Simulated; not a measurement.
Species: the nitrogen ion N2+. Configuration: [He] 2s2 2p1.

Calculated with a radial shooting solver on a logarithmic mesh with Libxc functionals: Dirac Kohn-Sham, PBE, spin-unpolarised, spherical densities, point nucleus; open shells fill j = l - 1/2 first.

Energy parts (hartree):
total: -52.89395
kinetic: 52.84398
electron-nucleus: -118.36839
Hartree: 18.34372
exchange-correlation: -5.71327

Orbitals (lengths in bohr, moments of r in powers of bohr):
orbital	occ.	eigenvalue (hartree)	<r^4>	<1/r>	<r>	small-component weight
1s1/2	2	-15.57596	0.01330	6.646	0.2294	5.87e-04
2s1/2	2	-1.80642	4.709	1.237	1.171	8.02e-05
2p1/2	1	-1.37907	5.335	1.143	1.138	7.00e-05
2p3/2	0	-1.37797	5.349	1.142	1.138	7.00e-05

The highest occupied level is 2p1/2 at -37.526 eV. The density falls to 0.001 e/bohr^3 at r = 2.69 bohr. Summed over all electrons, <r^2> = 4.994 bohr^2, which gives a Langevin (diamagnetic) susceptibility term of -3.95 x 10^-6 cm^3/mol. For comparison, the ionisation energy in NIST's Atomic Spectra Database is 47.445 eV (semi-empirical). In exact Kohn-Sham theory the highest level is minus the ionisation energy, but local and semilocal functionals leave it too shallow, through self-interaction and a potential that decays too fast; potentials with the right tail come closer.

Run on one thread of a shared host, so times are rough (Arm Neoverse N1): 0.07 s of CPU time, 0.07 s wall, 13 iterations on 2476 mesh points.

Beside tabulated values, note that spin-unpolarised runs miss the spin-polarisation part of the exchange energy of open shells.
